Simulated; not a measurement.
A set of 12 reactions (atomization), with CCSD(T)/CBS values in kJ/mol:

```csv
reaction,ΔE
`CC(C)[O][GaH2]` → 3 C• + Ga• + 9 H• + O•,5069.9
`FC1OC(F)(F)C(F)(F)C1(F)F` → 4 C• + 7 F• + H• + O•,5622.3
`CB[BH][GaH2]` → 2 B• + C• + Ga• + 7 H•,3526.7
`FCC(F)C(F)(F)OC(F)F` → 4 C• + 6 F• + 4 H• + O•,6147.0
`BC(F)OC` → B• + 2 C• + F• + 6 H• + O•,4091.0
`CC(F)CO` → 3 C• + F• + 7 H• + O•,4678.9
`O[Si@H](Cl)[Si@H](F)Cl` → 2 Cl• + F• + 3 H• + O• + 2 Si•,3209.3
`OC(O)[NH][SbH2]` → C• + 6 H• + N• + 2 O• + Sb•,3670.8
`[CH3][Ga][CH3]`• → 2 C• + Ga• + 6 H•,3009.3
`FCC(F)(F)OC(F)(F)CF` → 4 C• + 6 F• + 4 H• + O•,6146.2
`[CH3][AlH][GeH2][NH2]` → Al• + C• + Ge• + 8 H• + N•,3731.1
`[NH2][Al]1[SiH2][B]1[ZnH]` → Al• + B• + 5 H• + N• + Si• + Zn (atom),2743.4
```

Computed with an electronic-structure code on PBE0-D4/def2-TZVP structures; ΔE is electronic, products minus reactants. CCSD(T)/CBS adds triple-zeta CCSD(T) − MP2 to the extrapolated MP2 energy (def2 sets, frozen cores). This one scheme is used for every species, atoms too. For atomizations the MP2-based limit and the directly extrapolated one differ by several kJ/mol either way, and by 10 to 25 for some Ge, Se and Sn compounds, so smaller differences from it don't rank the levels. DFT in def2-TZVPP. B3LYP here is the variant with VWN-RPA as its local correlation; programs differ in this. Open shells (•) are unrestricted, without spin–orbit coupling. Spin–orbit coupling would lower the free atoms: a little for Al, B, C, Cl, F, O, Si; clearly for Ga, Ge. Elements past krypton have def2 core potentials. Bonds to Ga, Ge, Sb, Zn are less sure, by a few kJ/mol each and by 10 to 20 or more in all where they break to atoms, as the def2 sets lack core-valence functions. Scalar relativity is left out up to krypton. One conformer a species, not always the lowest.

Problem. Give the mean, mean absolute and largest difference (level minus CCSD(T)/CBS, kJ/mol) for: r2SCAN-D4, ωB97X-V, ωB97M-V, PBE-QIDH, PBE, B3LYP, r2SCANh, r2SCAN0, BHLYP, LC-ωPBE, CCSD(T)/def2-SVP, HF/def2-TZVPP, CCSD(T)/def2-TZVPP, HF/CBS(def2). (An estimate is asked.)

Solution. The calculation gave: 
```csv
level,mean,mean absolute,largest
r2SCAN-D4,25.9,32.3,78.3
ωB97X-V,20.9,20.9,56.5
ωB97M-V,14.8,19.3,51.5
PBE-QIDH,-25.6,28.7,-86.7
PBE,95.3,101.6,308.9
B3LYP,-54.7,54.7,-101.8
r2SCANh,-18.7,30.7,-71.1
r2SCAN0,-73.4,77.5,-145.6
BHLYP,-199.8,199.8,-419.7
LC-ωPBE,10.8,37.0,104.0
CCSD(T)/def2-SVP,-232.5,232.5,-325.9
HF/def2-TZVPP,-1259.0,1259.0,-1940.3
CCSD(T)/def2-TZVPP,-112.4,112.4,-172.4
HF/CBS(def2),-1252.7,1252.7,-1932.9
```

The largest T1 diagnostic in the set is 0.018, for Al• (customary mark 0.045).

CCSD(T)/CBS is a level of theory with its own doubt, and the functionals carry their triple-zeta basis error, so these figures describe this set and don't rank the functionals.

Wall-clock times of runs on species here (9 to 15 atoms): LC-wPBE/def2-TZVPP single point (12 runs), 1.6 to 10 s each on 4 to 5 threads, plus one NVIDIA H100 GPU for 3 of the runs; CCSD(T)/def2-SVP single point (11 runs), 3 to 32 s each on 4 to 5 threads, plus one NVIDIA H100 GPU for 3 of the runs; wB97M-V/def2-TZVPP single point (12 runs), 4.9 to 34 s each on 4 to 5 threads, plus one NVIDIA H100 GPU for 3 of the runs; PBE0-D4/def2-TZVP vibrational analysis (12 runs), 82 s to 12 min each on 4 to 5 threads, plus one NVIDIA H100 GPU for 3 of the runs. They ran on various AMD EPYC, Arm Neoverse and Intel Xeon processors. The hosts and some GPUs were shared, so the times are rough. The program was a development build.
